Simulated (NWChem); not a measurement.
Isomers of C3H4BNO, each optimised at B3LYP/6-31G* with NWChem, gas phase unless a solvent is named. Flexible species stand in one conformer each, which need not be the lowest. Pople sets run with spherical d functions. Relative energies count from the lowest isomer at each level and are electronic, without zero-point energy, on those geometries.

A: OB1C=CC=N1
B: O=CB1C=NC1
C: OB1C=CN=C1

```csv
quantity,A,B,C
"relative energy, B3LYP/6-31G* (kcal/mol)",0.0,73.1,[?]
"relative energy, PBE/def2-SVP (kcal/mol)",0.0,73.6,[?]
"relative energy, B3LYP/def2-SVP (kcal/mol)",0.0,78.8,[?]
```

### Question
Complete the blanks.

### Answer

- relative energy, B3LYP/6-31G* (kcal/mol), C: 20.2
- relative energy, PBE/def2-SVP (kcal/mol), C: 19.7
- relative energy, B3LYP/def2-SVP (kcal/mol), C: 20.4
